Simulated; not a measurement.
All-electron atom: At- in [Rn]. Calculated with a radial shooting solver on a logarithmic mesh with Libxc functionals: scalar-relativistic Kohn-Sham, LDA (Slater exchange, Perdew-Wang correlation), spin-unpolarised, spherical densities, finite nucleus; Fermi nuclear charge, rms radius 5.5391 fm; Watson sphere of charge +1 and radius 6.63 bohr.

Normalised radial functions P(r) = r R(r), r in bohr:

r	4f	5s	5d
0.002029	0.0000	0.1718	0.0001
0.003227	0.0000	0.2166	0.0003
0.005132	0.0000	0.2487	0.0011
0.008162	0.0001	0.2368	0.0039
0.01288	0.0006	0.1374	0.0124
0.02048	0.0029	-0.0815	0.0379
0.03257	0.0142	-0.3334	0.1037
0.05181	0.0612	-0.3199	0.2339
0.0824	0.2223	0.1912	0.3768
0.13	0.6186	0.5355	0.2902
0.2068	1.2470	-0.2648	-0.2279
0.3288	1.6042	-0.6966	-0.5567
0.523	1.1969	0.7494	0.1489
0.8318	0.4613	1.2933	1.0142
1.312	0.0777	0.4427	0.8662
2.087	0.0039	0.0357	0.2958
3.319	0.0000	0.0004	0.0394
5.279	0.0000	0.0000	0.0015
8.396	0.0000	0.0000	0.0000

4f: eigenvalue -191.42 eV, 0 radial nodes, <r> = 0.418 bohr, 90 % of the charge inside 0.657 bohr. 5s: eigenvalue -183.10 eV, 4 radial nodes at r = 0.0177, 0.0717, 0.185, 0.426 bohr, <r> = 0.788 bohr, 90 % of the charge inside 1.12 bohr. 5d: eigenvalue -36.313 eV, 2 radial nodes at r = 0.174, 0.490 bohr, <r> = 1.12 bohr, 90 % of the charge inside 1.67 bohr.

Time and hardware: the run behind this took 0.23 s of wall time on one thread of Arm Neoverse V2. The host was shared with other jobs, which can slow a run.
